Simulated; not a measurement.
The structure below was handed to an optimiser as a first guess. C4H8Si, drawn as [CH][C@@]1(C)C[SiH2]1.

```xyz
13

C      1.2348     0.6538    -0.5090
C      0.6417    -0.7561     1.6000
C     -0.5925    -1.1386    -0.5820
Si    -1.5834     0.3225     0.1239
C      0.2242    -0.2118     0.2429
H      2.1537     0.0635    -0.7081
H      0.8271     1.0147    -1.4779
H      1.5017     1.5356     0.1104
H      0.8366     0.0816     2.3019
H     -0.8460    -2.1122    -0.1110
H     -0.4368    -1.0793    -1.6801
H     -1.7030     1.5181    -0.7240
H     -2.2582     0.1083     1.4129
```
Charge 0, spin multiplicity 1.

The numbers are results of PBE0/def2-TZVP, restricted, not measurements.

After 20 energy evaluations the energy has fallen by 4.36 eV and it rearranges, SMILES CC1=C[SiH2]C1. Against the intended bonding: No longer counted as bonds: Si4–C5 (1.89 → 2.30 Å). Newly counted as bonds: C2–Si4 (2.88 → 1.84 Å). The end point (Cs): minimum.

Final geometry:
Distances (Å): C1–C5 1.489, C1–H6 1.095, C1–H7 1.095, C1–H8 1.091, C2–Si4 1.845, C2–C5 1.348, C2–H9 1.083, C3–Si4 1.894, C3–C5 1.523, C3–H10 1.093, C3–H11 1.093, Si4–H12 1.491, Si4–H13 1.491; angles (°): C5–C1–H6 110.4, C5–C1–H7 110.4, C5–C1–H8 111.9, H6–C1–H7 106.5, H6–C1–H8 108.7, H7–C1–H8 108.7, Si4–C2–C5 91.0, Si4–C2–H9 142.8, C5–C2–H9 126.2, Si4–C3–C5 84.1, Si4–C3–H10 117.7, Si4–C3–H11 117.7, C5–C3–H10 113.7, C5–C3–H11 113.7, H10–C3–H11 108.3, C2–Si4–C3 76.9, C2–Si4–H12 118.3, C2–Si4–H13 118.3, C3–Si4–H12 117.0, C3–Si4–H13 117.0, H12–Si4–H13 107.3, C1–C5–C2 129.1, C1–C5–C3 122.9, C2–C5–C3 108.0.

Bonds are judged by distance (1.2 times the sum of covalent radii, 1.32 for bridging hydrogen, 1.5 where pieces are held stiffly; atoms across a flat four-ring of two O, N, S or halogen bridges, and doubly bridged s-block atoms, are not joined).
